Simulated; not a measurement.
Reactions of C₂H₉AlSi₂ (`C[CH]1[AlH][SiH]1[SiH3]`).

Program: an electronic-structure code. Geometries: PBE0-D4/def2-TZVP. ΔE: electronic, gas phase. CBS: MP2 limit from def2 TZ/QZ plus the TZ coupled-cluster correction, frozen cores. DFT in def2-TZVPP. B3LYP here is the variant with VWN-RPA as its local correlation; programs differ in this. For Ga, Ge outer-core shells are correlated without core-valence functions, which leaves a few kJ/mol of doubt a bond. Scalar relativity is left out up to krypton. Each species was taken in one conformer, which may not be the lowest.

| reaction | B3LYP-D4 (kcal/mol) | CCSD(T)/CBS(def2) (kcal/mol) |
| --- | --- | --- |
| `C[C@@H]1[AlH][Si@H]1[SiH3]` + `O=C([SiH3])S` → `O=C([SiH3])S[SiH3]` + `C[CH]1[AlH][SiH2]1` | -10.2 | -11.1 |
| `C[C@@H]1[AlH][Si@H]1[SiH3]` + `NC(N)=O` → `CNC(N)=O` + `[SiH3][SiH]1[CH2][AlH]1` | 3.0 | 3.3 |
| `C[C@@H]1[AlH][Si@H]1[SiH3]` + `[OH][GaH][SH]` → `[SiH3][O][GaH][SH]` + `C[CH]1[AlH][SiH2]1` | -21.2 | -20.8 |
| `C[C@@H]1[AlH][Si@H]1[SiH3]` + `OC1=CC1` → `COC1=CC1` + `[SiH3][SiH]1[CH2][AlH]1` | 5.2 | 6.4 |
| `C[C@@H]1[AlH][Si@H]1[SiH3]` + `C=N[SiH2]N` → `C=N[SiH2]N[SiH3]` + `C[CH]1[AlH][SiH2]1` | -9.2 | -9.4 |
| `C[C@@H]1[AlH][Si@H]1[SiH3]` + `C=C[Si](N)(O)F` → `C=C[Si](N)(F)O[SiH3]` + `C[CH]1[AlH][SiH2]1` | -21.6 | -21.0 |
| `C[C@@H]1[AlH][Si@H]1[SiH3]` + `NCN` → `C[CH]1[AlH][SiH2]1` + `NCN[SiH3]` | -7.1 | -6.9 |
| `C[C@@H]1[AlH][Si@H]1[SiH3]` + `OC[SiH2]Cl` → `[SiH3]OC[SiH2]Cl` + `C[CH]1[AlH][SiH2]1` | -17.2 | -17.0 |
| `C[C@@H]1[AlH][Si@H]1[SiH3]` + `[SH][GeH3]` → `[SiH3][S][GeH3]` + `C[CH]1[AlH][SiH2]1` | -10.6 | -11.5 |

Largest T1 diagnostic: 0.017, for `O=C([SiH3])S`.

Wall times of runs on species here (6 to 15 atoms): PBE0-D4/def2-TZVPP single point (21 runs), 1.3 to 5.5 s each on 2 to 4 threads, plus one NVIDIA H100 GPU for one of the runs; PBE0-D4/def2-TZVP vibrational analysis (14 runs), 33 s to 3.8 min each on 2 to 4 threads, plus one NVIDIA H100 GPU for one of the runs. They ran on various AMD EPYC, Arm Neoverse and Intel Xeon processors (where recorded). Some hosts and some GPUs were shared with other jobs. The program was a development build.
